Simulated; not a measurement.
Species: the lawrencium ion Lr77+. Configuration: [Ar] 3d8 (the NIST ground configuration). Calculated with a radial shooting solver on a logarithmic mesh with Libxc functionals: Dirac Kohn-Sham, PBE, spin-unpolarised, spherical densities, finite nucleus; open shells fill j = l - 1/2 first; Fermi nuclear charge, rms radius 5.95 fm (estimated from 0.836 A^(1/3) + 0.57 fm).

Spin-orbit splittings of the eigenvalues, e(l+1/2) - e(l-1/2), with zeta = 2 splitting/(2l+1) and mean radii in bohr:

2p: occ. 6; splitting (eV) 6884; zeta (eV) 4589; <r> j=l-1/2 0.03719; <r> j=l+1/2 0.04892
3p: occ. 6; splitting (eV) 1739; zeta (eV) 1160; <r> j=l-1/2 0.1116; <r> j=l+1/2 0.1307
3d: occ. 8; splitting (eV) 336.8; zeta (eV) 134.7; <r> j=l-1/2 0.1115; <r> j=l+1/2 0.1169

Cost: the run behind this took 0.07 s of wall time on one thread (processor not recorded).
